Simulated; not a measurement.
```yaml
crystal:
  periodic: [false, false, false]
  atoms:
    - {symbol: C, position_ang: [3.510036, 0.340606, 0.104954]}
    - {symbol: C, position_ang: [2.938707, -0.933171, 0.102875]}
    - {symbol: C, position_ang: [1.541226, -1.094776, 0.061126]}
    - {symbol: C, position_ang: [0.917179, -2.387012, 0.057654]}
    - {symbol: C, position_ang: [-0.443332, -2.519023, 0.016912]}
    - {symbol: C, position_ang: [-1.303086, -1.370764, -0.023710]}
    - {symbol: C, position_ang: [-2.705560, -1.480888, -0.065530]}
    - {symbol: C, position_ang: [-3.510064, -0.340618, -0.104019]}
    - {symbol: C, position_ang: [-2.938767, 0.933179, -0.101869]}
    - {symbol: C, position_ang: [-1.541240, 1.094790, -0.061196]}
    - {symbol: C, position_ang: [-0.917164, 2.387019, -0.058087]}
    - {symbol: C, position_ang: [0.443367, 2.519038, -0.017823]}
    - {symbol: C, position_ang: [1.303116, 1.370777, 0.023145]}
    - {symbol: C, position_ang: [2.705580, 1.480887, 0.065604]}
    - {symbol: C, position_ang: [0.708799, 0.068784, 0.020873]}
    - {symbol: C, position_ang: [-0.708793, -0.068762, -0.021173]}
    - {symbol: H, position_ang: [4.598487, 0.446223, 0.137278]}
    - {symbol: H, position_ang: [3.575150, -1.823099, 0.133891]}
    - {symbol: H, position_ang: [1.558517, -3.273491, 0.088449]}
    - {symbol: H, position_ang: [-0.903109, -3.512355, 0.014477]}
    - {symbol: H, position_ang: [-3.159870, -2.476678, -0.067330]}
    - {symbol: H, position_ang: [-4.598503, -0.446287, -0.136517]}
    - {symbol: H, position_ang: [-3.575273, 1.823091, -0.132007]}
    - {symbol: H, position_ang: [-1.558483, 3.273506, -0.089107]}
    - {symbol: H, position_ang: [0.903145, 3.512373, -0.016258]}
    - {symbol: H, position_ang: [3.159926, 2.476662, 0.067389]}
basis:
  gaussian: {orbitals: aug-cc-pVDZ}
magnetization: {spin_polarized: true, initial_magnetization: 0}
hamiltonian: {xc: {name: PBE0}}
scf: {omitted_lower_state_checks: [starts]}
output: {forces: true}
```

```sh
$ dft run in.yaml --threads 4 --pin off --events-out ev --progress --plain --max-ram 9574MiB
```

**Question.** Does this run fit into the memory that it is given?

**Answer.** No. It has 458 basis functions, and the program plans for 10 GiB where 9 GiB are given.

Cost: the calculation behind this (26 atoms in its input) lasted 2.2 min of wall time on 4 threads of AMD EPYC 7R43. The host was shared with other jobs. The program was a development build.
